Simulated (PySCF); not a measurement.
[V(CN)4]- holds V(III), d2, at total charge -1. The structure is a model geometry with rigid ligands and bond lengths from ionic radii, not a minimum; coordination tetrahedral, point group Td, metal–donor distances 1.92 Å.

Method (PySCF 2.14, density fitting): CASSCF(2,5) with orbitals averaged over all microstates of the shell, strongly contracted NEVPT2 on the averaged canonical orbitals; basis x2c-TZVPall on the metal, x2c-SVPall elsewhere; spin-free X2C; gas phase; spin-orbit coupling by state interaction with the mean-field operator over all roots.

CASSCF energies above the lowest CASSCF root:

```json
{"state": "3A2", "CASSCF / cm⁻¹": "0"}
{"state": "3T2", "CASSCF / cm⁻¹": "11711"}
{"state": "1E", "CASSCF / cm⁻¹": "12808"}
{"state": "3T1", "CASSCF / cm⁻¹": "18130"}
{"state": "1A1", "CASSCF / cm⁻¹": "22085"}
{"state": "1T2", "CASSCF / cm⁻¹": "23874"}
{"state": "1T1", "CASSCF / cm⁻¹": "26153"}
{"state": "3T1", "CASSCF / cm⁻¹": "27659"}
{"state": "1E", "CASSCF / cm⁻¹": "33843"}
{"state": "1T2", "CASSCF / cm⁻¹": "37174"}
{"state": "1A1", "CASSCF / cm⁻¹": "54943"}
```

Q: How does dynamic correlation (SC-NEVPT2) move these states?

A: 
```tsv
state	NEVPT2 / cm⁻¹	shift / cm⁻¹
3A2	0	0
3T2	12366	+656
1E	10332	-2476
3T1	17938	-192
1A1	18310	-3775
1T2	22509	-1365
1T1	24397	-1756
3T1	26783	-876
1E	33138	-705
1T2	35598	-1576
1A1	47613	-7330
```

The geometry is a model, and the complex may not exist in this form. An active orbital has only 0.74 squared overlap with the free ion's shell, so the metal shell alone is a small active space here. NEVPT2 on the d shell alone tends to put d–d bands too high for such charged or covalently bound ions.

The PySCF run behind this (9 atoms in its input) took 14 s on one thread of Arm Neoverse V1, with a peak memory of 0.37 GiB. The host was shared with other jobs, which can slow a run.
